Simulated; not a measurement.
Nudged elastic band run: BH5InNOS

The input (input.yaml):

```yaml
crystal:
  periodic: [false, false, false]
  atoms:
    - { symbol: "N", position_ang: [0.797772, 1.249793, 1.566513] }
    - { symbol: In, position_ang: [0.556975, 0.114814, -0.0811] }
    - { symbol: O, position_ang: [1.871494, 0.823139, -1.412596] }
    - { symbol: B, position_ang: [-0.953834, -1.514662, -0.455482] }
    - { symbol: S, position_ang: [-2.70876, -1.318365, -0.52601] }
    - { symbol: H, position_ang: [1.588343, 1.86967, 1.643351] }
    - { symbol: H, position_ang: [0.450933, 1.002099, 2.47804] }
    - { symbol: H, position_ang: [1.864562, 0.425078, -2.278893] }
    - { symbol: H, position_ang: [-0.616629, -2.648809, -0.635189] }
    - { symbol: H, position_ang: [-2.850866, -0.002746, -0.298634] }
basis:
  gaussian: { orbitals: def2-SVP }
hamiltonian:
  xc: { name: BHLYP }
neb:
  order_check: false
  images: 5
  f_tol: 0.05
  max_iterations: 60
  spring: 0.1
  final_atoms:
    - { symbol: "N", position_ang: [0.95259475, 1.41382935, 1.66050093] }
    - { symbol: In, position_ang: [0.76969155, 0.24698428, 0.01599674] }
    - { symbol: O, position_ang: [1.8639717, 1.12732083, -1.41144351] }
    - { symbol: B, position_ang: [-0.31143639, -1.68108515, -0.20202373] }
    - { symbol: S, position_ang: [-1.96052895, -1.59322209, -0.83469319] }
    - { symbol: H, position_ang: [1.7008087, 2.0898325, 1.67588823] }
    - { symbol: H, position_ang: [0.80241048, 1.05077647, 2.58793649] }
    - { symbol: H, position_ang: [1.90183189, 0.68130075, -2.25307008] }
    - { symbol: H, position_ang: [-2.73421363, -2.66529532, -0.56336101] }
    - { symbol: H, position_ang: [-2.98514008, -0.67043062, -0.67573088] }
  initial_path:
    images:
      - { positions_ang: [[0.797772, 1.249793, 1.566513], [0.556975, 0.114814, -0.0811], [1.871494, 0.823139, -1.412596], [-0.953834, -1.514662, -0.455482], [-2.70876, -1.318365, -0.52601], [1.588343, 1.86967, 1.643351], [0.450933, 1.002099, 2.47804], [1.864562, 0.425078, -2.278893], [-0.616629, -2.648809, -0.635189], [-2.850866, -0.002746, -0.298634]] }
      - { positions_ang: [[0.59867949, 1.25589185, 1.48053107], [0.63479276, 0.09500136, -0.14516997], [1.99799105, 0.83901647, -1.37981185], [-0.88860953, -1.51415565, -0.57992994], [-2.55749002, -1.32166619, -0.34323752], [1.31367366, 1.95076689, 1.51794363], [0.42741026, 0.9606241, 2.39554306], [2.11763078, 0.43514897, -2.21546167], [-1.09431529, -2.60396659, -0.797079], [-2.54977316, -0.09665021, 0.06667219]] }
      - { positions_ang: [[0.39958698, 1.2619907, 1.39454914], [0.71261052, 0.07518873, -0.20923993], [2.1244881, 0.85489395, -1.34702771], [-0.82338507, -1.51364929, -0.70437788], [-2.40622004, -1.32496738, -0.16046505], [1.03900433, 2.03186378, 1.39253626], [0.40388752, 0.9191492, 2.31304612], [2.37069956, 0.44521993, -2.15203034], [-1.57200159, -2.55912418, -0.958969], [-2.24868031, -0.19055443, 0.43197839]] }
      - { positions_ang: [[0.20049447, 1.26808954, 1.30856721], [0.79042828, 0.05537609, -0.2733099], [2.25098515, 0.87077142, -1.31424356], [-0.7581606, -1.51314294, -0.82882582], [-2.25495007, -1.32826857, 0.02230743], [0.76433499, 2.11296067, 1.26712889], [0.38036479, 0.8776743, 2.23054918], [2.62376834, 0.4552909, -2.08859901], [-2.04968788, -2.51428177, -1.12085901], [-1.94758747, -0.28445864, 0.79728458]] }
      - { positions_ang: [[0.45119456, 1.31666948, 1.42587845], [0.78351603, 0.11924549, -0.17687435], [2.12198066, 0.95628789, -1.34664354], [-0.60925253, -1.56912368, -0.61989179], [-2.15680969, -1.41658641, -0.26335945], [1.07649289, 2.10525128, 1.403382], [0.52104668, 0.93537503, 2.34967829], [2.38312286, 0.53062752, -2.1434227], [-2.27786313, -2.56461962, -0.93502634], [-2.29343834, -0.41311597, 0.30627943]] }
      - { positions_ang: [[0.70189465, 1.36524941, 1.54318969], [0.77660379, 0.18311488, -0.0804388], [1.99297618, 1.04180436, -1.37904352], [-0.46034446, -1.62510441, -0.41095776], [-2.05866932, -1.50490425, -0.54902632], [1.38865079, 2.09754189, 1.53963512], [0.66172858, 0.99307575, 2.46880739], [2.14247737, 0.60596414, -2.19824639], [-2.50603838, -2.61495747, -0.74919367], [-2.63928921, -0.5417733, -0.18472573]] }
      - { positions_ang: [[0.95259475, 1.41382935, 1.66050093], [0.76969155, 0.24698428, 0.01599674], [1.8639717, 1.12732083, -1.41144351], [-0.31143639, -1.68108515, -0.20202373], [-1.96052895, -1.59322209, -0.83469319], [1.7008087, 2.0898325, 1.67588823], [0.80241048, 1.05077647, 2.58793649], [1.90183189, 0.68130075, -2.25307008], [-2.73421363, -2.66529532, -0.56336101], [-2.98514008, -0.67043062, -0.67573088]] }
```

Command:

```bash
$ dft run input.yaml --threads 2 --pin off --max-ram 3072MiB --backend cpu --events-out ev --progress --plain --runs-dir out
```

Output, in part (warnings, iteration lines, the closing report on the highest movable image, with atoms numbered from 0):

```
NEB end point (image 0): max|allowed force component| = 9.097e-3 eV/Å (the criterion of neb.relax_end_points is 1.000e-2)
NEB end point (image 6): max|allowed force component| = 2.048e-2 eV/Å (the criterion of neb.relax_end_points is 1.000e-2)
NEB iter   1: max|band force component| = 8.383e0 eV/Å  barrier→ = 7.9162 eV  barrier← = 3.8036 eV  Δτ_max = 0.1990 Å  (220 SCF iters)
NEB iter   2: max|band force component| = 3.888e0 eV/Å  barrier→ = 6.4631 eV  barrier← = 2.3505 eV  Δτ_max = 0.1980 Å  (173 SCF iters)
NEB iter   3: max|band force component| = 1.631e0 eV/Å  barrier→ = 5.6844 eV  barrier← = 1.5717 eV  Δτ_max = 0.1980 Å  (169 SCF iters)
NEB iter   4: max|band force component| = 1.327e0 eV/Å  barrier→ = 5.2947 eV  barrier← = 1.1821 eV  Δτ_max = 0.2000 Å  (176 SCF iters)
NEB iter   5: max|band force component| = 1.366e0 eV/Å  barrier→ = 4.9291 eV  barrier← = 0.8165 eV  Δτ_max = 0.1020 Å  (172 SCF iters)
NEB iter   6: max|band force component| = 1.372e0 eV/Å  barrier→ = 4.7650 eV  barrier← = 0.6524 eV  Δτ_max = 0.1019 Å  (175 SCF iters)
NEB iter   7: max|band force component| = 9.045e-1 eV/Å  barrier→ = 4.6004 eV  barrier← = 0.4878 eV  Δτ_max = 0.1994 Å  (173 SCF iters)
NEB iter   8: max|band force component| = 9.587e-1 eV/Å  barrier→ = 4.4453 eV  barrier← = 0.3327 eV  Δτ_max = 0.2000 Å  (170 SCF iters)
NEB iter   9: max|band force component| = 8.893e-1 eV/Å  barrier→ = 4.3058 eV  barrier← = 0.1931 eV  Δτ_max = 0.1993 Å  (173 SCF iters)
NEB iter  10: max|band force component| = 5.330e-1 eV/Å  barrier→ = 4.1491 eV  barrier← = 0.0365 eV  Δτ_max = 0.2000 Å  (171 SCF iters)
NEB iter  11: max|band force component| = 5.216e-1 eV/Å  barrier→ = 4.1853 eV  barrier← = 0.0727 eV  Δτ_max = 0.1985 Å  (174 SCF iters)
NEB iter  12: max|band force component| = 7.397e-1 eV/Å  barrier→ = 4.4348 eV  barrier← = 0.3221 eV  Δτ_max = 0.1005 Å  (172 SCF iters)
NEB iter  13: max|band force component| = 3.977e0 eV/Å  barrier→ = 4.2675 eV  barrier← = 0.1549 eV  CI = image 4  Δτ_max = 0.2000 Å  (177 SCF iters)
NEB iter  14: max|band force component| = 2.850e0 eV/Å  barrier→ = 4.6824 eV  barrier← = 0.5698 eV  CI = image 4  Δτ_max = 0.2000 Å  (174 SCF iters)
NEB iter  15: max|band force component| = 1.440e0 eV/Å  barrier→ = 4.9148 eV  barrier← = 0.8022 eV  CI = image 4  Δτ_max = 0.2000 Å  (174 SCF iters)
NEB iter  16: max|band force component| = 6.212e-1 eV/Å  barrier→ = 4.9493 eV  barrier← = 0.8367 eV  CI = image 4  Δτ_max = 0.2000 Å  (173 SCF iters)
NEB iter  17: max|band force component| = 2.927e-1 eV/Å  barrier→ = 4.9577 eV  barrier← = 0.8450 eV  CI = image 4  Δτ_max = 0.1959 Å  (179 SCF iters)
NEB iter  18: max|band force component| = 2.020e-1 eV/Å  barrier→ = 4.9505 eV  barrier← = 0.8379 eV  CI = image 4  Δτ_max = 0.0878 Å  (178 SCF iters)
NEB iter  19: max|band force component| = 1.608e-1 eV/Å  barrier→ = 4.9439 eV  barrier← = 0.8313 eV  CI = image 4  Δτ_max = 0.0752 Å  (182 SCF iters)
NEB iter  20: max|band force component| = 1.381e-1 eV/Å  barrier→ = 4.9400 eV  barrier← = 0.8274 eV  CI = image 4  Δτ_max = 0.0704 Å  (180 SCF iters)
NEB iter  21: max|band force component| = 7.862e-2 eV/Å  barrier→ = 4.9383 eV  barrier← = 0.8257 eV  CI = image 4  Δτ_max = 0.0232 Å  (183 SCF iters)
NEB iter  22: max|band force component| = 8.366e-2 eV/Å  barrier→ = 4.9377 eV  barrier← = 0.8250 eV  CI = image 4  Δτ_max = 0.0116 Å  (186 SCF iters)
NEB iter  23: max|band force component| = 2.039e-2 eV/Å  barrier→ = 4.9376 eV  barrier← = 0.8249 eV  CI = image 4  Δτ_max = 0.0000 Å  (305 SCF iters)
Total energy: -20288.33191775 eV, -745.5824460519 hartree
Atom 0 at     0.942542     1.221758     1.644598 Å, force    -0.001245     0.005701    -0.013334 eV/Å
Atom 1 at     0.691085     0.242346    -0.108044 Å, force    -0.001477    -0.003390    -0.001137 eV/Å
Atom 2 at     1.888896     1.163525    -1.423899 Å, force    -0.004809    -0.004419     0.003871 eV/Å
Atom 3 at    -0.524686    -1.578187    -0.512739 Å, force     0.006272     0.004343     0.003212 eV/Å
Atom 4 at    -2.287060    -1.698430    -0.930903 Å, force    -0.007201    -0.002991    -0.008521 eV/Å
Atom 5 at     1.729561     1.846044     1.731587 Å, force    -0.002195    -0.003333     0.005357 eV/Å
Atom 6 at     0.737416     0.798557     2.534648 Å, force     0.002778    -0.001081     0.007657 eV/Å
Atom 7 at     1.914080     0.800809    -2.305116 Å, force     0.002673     0.001528    -0.003074 eV/Å
Atom 8 at    -1.964149    -2.263045     0.306148 Å, force     0.002301     0.003604     0.001197 eV/Å
Atom 9 at    -3.127695    -0.533365    -0.936280 Å, force     0.002903     0.000039     0.004772 eV/Å
Dipole moment:    -0.862752    -0.310058     0.030514 e Å
```

It converged. Neighbouring images differ by up to 3.5 eV, so the band resolves the path poorly. Another band between the same ends (5 images) ends at a top of the same energy, where a vibrational analysis finds 1 clearly imaginary mode. The orbitals stay closed-shell, which can raise the energy where a bond breaks towards radicals; this wasn't checked here.

Final band (atoms are numbered from 1 in the order of the input):

```csv
image,path coordinate (Å),energy (kcal/mol),B4–H9 (Å),S5–H9 (Å)
0,0.00,0.0,1.20,2.48
1,0.80,0.0,1.20,2.48
2,1.61,0.6,1.20,2.44
3,2.44,33.5,1.23,1.96
4,3.28,113.9,1.79,1.40
5,4.11,98.0,2.45,1.34
6,4.95,94.8,2.64,1.35
```

Run time: 5.8 min on 2 threads of Arm Neoverse V2, on a shared host, peak memory 0.27 GiB.
